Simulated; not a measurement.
Question: Numerical settings for the radon ion Rn2+, [Hg] 6p4. Calculated with a radial shooting solver on a logarithmic mesh with Libxc functionals: scalar-relativistic Kohn-Sham, r2SCAN, spin-polarised, spherical densities, finite nucleus; open shells are filled with parallel spins first (spin-orbit coupling, left out, can overturn this in heavy ions); meta-GGA in the generalised Kohn-Sham scheme; Fermi nuclear charge, rms radius 5.6915 fm. The defaults (mesh step 0.008 in ln r, mesh end at 40 bohr or more with all orbitals vanishing there, Anderson mixing 0.5 over 9 steps, residual threshold near 1e-9 with the energy settled to 1e-9 hartree or 1e-11 of itself, here a cap of 78 iterations) give E = -23549.044 hartree and 6p at -24.008 eV in 12 iterations. Run on one thread of a shared host, so times are rough (Arm Neoverse V1): 0.29 s of CPU time, 0.29 s wall, 12 iterations on 2299 mesh points. One setting is changed at a time: mesh step in ln r 0.012; mesh step in ln r 0.003; mesh step in ln r 0.2; mesh end (bohr) 5; mesh end (bohr) 400; residual threshold 1e-05; residual threshold 0.001; mixing 0.01; linear mixing, mixing 1; linear mixing, mixing 0.5; mixing history 3; iteration cap 5. Which runs fail to converge, and which converge to a wrong energy?

Answer: Not converged within the cap: mesh step in ln r 0.2; linear mixing, mixing 1; iteration cap 5. Settings that end as converged yet miss the energy by more than 1 mhartree: mesh end (bohr) 5 (+0.0262 hartree).
